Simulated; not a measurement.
**Molecular dynamics of AlH$_{5}$O$_{2}$Si**

input.yaml

```yaml
crystal:
  periodic: [false, false, false]
  atoms:
    - { symbol: Al, position_ang: [-0.141582, -0.103153, -0.27896] }
    - { symbol: O, position_ang: [-0.365375, -0.367457, 1.402944] }
    - { symbol: Si, position_ang: [-1.313152, -0.473785, 2.757968] }
    - { symbol: H, position_ang: [-2.576723, -1.241811, 2.485245] }
    - { symbol: H, position_ang: [-0.559055, -1.183002, 3.844744] }
    - { symbol: H, position_ang: [-1.691972, 0.891321, 3.259479] }
    - { symbol: O, position_ang: [1.430858, -0.246994, -0.960203] }
    - { symbol: H, position_ang: [2.176765, -0.480334, -0.378428] }
    - { symbol: H, position_ang: [-1.330864, 0.272615, -1.254689] }
basis:
  gaussian: { orbitals: "6-31G*" }
hamiltonian:
  xc: pbe
  dispersion: d4
md:
  timestep: 0.5
  n_steps: 150
  ensemble: nvt_nose_hoover
  temperature: 700.0
  initial_velocities: maxwell_boltzmann
  seed: 168702
  nose_hoover: { tau: 100.0, chain_length: 1 }
```

Run as:

```bash
$ dft run input.yaml --threads 1 --pin off --max-ram 2048MiB --backend cpu --events-out ev --progress --plain --runs-dir out
```

It starts from a relaxed structure.

Output, in part (step lines, the closing report, with atoms numbered from 0):

```
md step     0: t =     0.00 fs  T =   700.0 K  F+E_penalty+E_count = -18640.05673985 eV  E_kin = 0.633374 eV  conserved = -18639.42336586 eV  (25 SCF iters)
[... lines left out ...]
Total energy: -18639.59939109 eV, -684.9926432483 hartree
Atom 0 at    -0.142238     0.013989    -0.386925 Å, force     1.118073    -0.772870     0.961777 eV/Å
Atom 1 at    -0.780024    -0.224392     1.252384 Å, force     0.296537     0.523683    -0.755981 eV/Å
Atom 2 at    -1.189145    -0.539708     2.850459 Å, force     0.445529     0.285748    -1.516570 eV/Å
Atom 3 at    -1.978291    -1.748793     2.812529 Å, force    -0.658969    -0.948091     0.175740 eV/Å
Atom 4 at     0.030917    -0.822272     3.623086 Å, force     0.431967     0.072877     0.441792 eV/Å
Atom 5 at    -2.023117     0.507522     3.485685 Å, force    -0.031402     0.405106     0.110046 eV/Å
Atom 6 at     1.540752    -0.459283    -0.799053 Å, force     1.097590     0.848617     1.938807 eV/Å
Atom 7 at     2.375178    -0.357192    -0.154101 Å, force    -2.690263    -0.355337    -1.683813 eV/Å
Atom 8 at    -0.986987     0.479431    -1.665966 Å, force    -0.009062    -0.059735     0.328202 eV/Å
Dipole moment:     0.124548     0.154357     0.256190 e Å
```

The steps, from the saved trajectory:

```csv
time (fs),T (K),potential energy less start (eV),conserved less start (meV/atom)
0,700,0.000,0.00
2.5,461,0.220,0.45
5,482,0.198,0.09
7.5,308,0.360,0.46
10,285,0.379,0.27
12.5,202,0.456,0.42
15,344,0.326,0.17
17.5,400,0.276,0.07
20,280,0.389,0.46
22.5,437,0.246,0.17
25,325,0.353,0.54
27.5,404,0.280,0.17
30,326,0.355,0.44
32.5,470,0.224,0.05
35,365,0.324,0.37
37.5,441,0.259,0.33
40,472,0.234,0.32
42.5,432,0.274,0.33
45,522,0.194,0.04
47.5,358,0.351,0.45
50,413,0.301,0.17
52.5,316,0.397,0.61
55,503,0.229,0.16
57.5,369,0.357,0.48
60,511,0.231,0.08
62.5,506,0.241,0.15
65,365,0.377,0.45
67.5,415,0.336,0.30
70,376,0.379,0.51
72.5,471,0.295,0.09
75,301,0.457,0.53
```

The run went to its last step. The conserved energy stayed within 0.61 meV per atom of its start (net change 0.53 meV per atom), so the integration is sound. The mean temperature of the second half is 39 % below the set value. A run of 0.075 ps of so small a system gives no equilibrium averages.

The same pairs are bonded in the first frame and the last. Pairs count as bonded within 1.25 times the sum of covalent radii (0.12 Å more for H–H).

Last frame:

```xyz
9
Properties=species:S:1:pos:R:3
Al -0.142 0.014 -0.387
O -0.780 -0.224 1.252
Si -1.189 -0.540 2.850
H -1.978 -1.749 2.812
H 0.031 -0.822 3.623
H -2.023 0.507 3.486
O 1.541 -0.459 -0.799
H 2.375 -0.357 -0.154
H -0.987 0.479 -1.666
```

Run time: 7.3 min on 1 thread of Intel(R) Xeon(R) Platinum 8259CL CPU @ 2.50GHz (Skylake/Cascade Lake) (shared host), peak memory 0.14 GiB.
